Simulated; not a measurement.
Results of a calculation; reference values are marked as such.
Neutral nobelium, 102 electrons, occupied as [Rn] 5f14 7s2.

Code: a radial shooting solver on a logarithmic mesh with Libxc functionals. Model: Dirac Kohn-Sham, PBE, spin-unpolarised, spherical densities, point nucleus.

Energy parts (eV):
part                       energy
total                 -1001707.35
kinetic                1320754.42
electron-nucleus      -2674480.50
Hartree                 367916.23
exchange-correlation    -15897.49

Orbitals (lengths in bohr, moments of r in powers of bohr; <r^-3> diverges for s and p1/2):
orbital	occ.	eigenvalue (eV)	<r^2>	<r^-3>	small-component weight
1s1/2	2	-149999.1	0.0001916	-	1.64e-01
2s1/2	2	-29176.00	0.002774	-	3.95e-02
2p1/2	2	-28199.87	0.001864	-	3.96e-02
2p3/2	4	-21699.99	0.003020	51760	3.18e-02
3s1/2	2	-7592.460	0.01808	-	1.37e-02
3p1/2	2	-7153.542	0.01608	-	1.37e-02
3p3/2	4	-5615.448	0.02210	13450	1.14e-02
3d3/2	4	-4959.455	0.01636	2418	1.13e-02
3d5/2	6	-4669.498	0.01792	1738	1.07e-02
4s1/2	2	-2041.875	0.08222	-	5.18e-03
4p1/2	2	-1839.225	0.08105	-	5.07e-03
4p3/2	4	-1417.966	0.1064	3756	4.18e-03
4d3/2	4	-1108.438	0.1031	648.2	3.96e-03
4d5/2	6	-1034.765	0.1107	451.5	3.76e-03
4f5/2	6	-626.8827	0.09902	118.2	3.42e-03
4f7/2	8	-606.1759	0.1025	109.0	3.34e-03
5s1/2	2	-471.0325	0.3329	-	1.83e-03
5p1/2	2	-386.8501	0.3539	-	1.72e-03
5p3/2	4	-275.9739	0.4657	980.7	1.37e-03
5d3/2	4	-155.4631	0.5581	146.0	1.14e-03
5d5/2	6	-139.2478	0.6039	99.45	1.07e-03
5f5/2	6	-6.9148	1.348	14.10	5.82e-04
5f7/2	8	-4.5860	1.503	12.40	5.46e-04
6s1/2	2	-63.5842	1.631	-	4.37e-04
6p1/2	2	-38.6002	2.054	-	3.46e-04
6p3/2	4	-22.1006	3.114	130.6	2.26e-04
7s1/2	2	-4.1498	16.16	-	3.78e-05

The highest occupied level is 7s1/2 at -4.150 eV. The density falls to 0.001 e/bohr^3 at r = 4.95 bohr. For comparison, the ionisation energy in NIST's Atomic Spectra Database is 6.626 eV (measured). In exact Kohn-Sham theory the highest level is minus the ionisation energy, but local and semilocal functionals leave it too shallow, through self-interaction and a potential that decays too fast; potentials with the right tail come closer.

Time and hardware: the calculation behind this took 0.27 s (wall time) on one thread (processor not recorded).
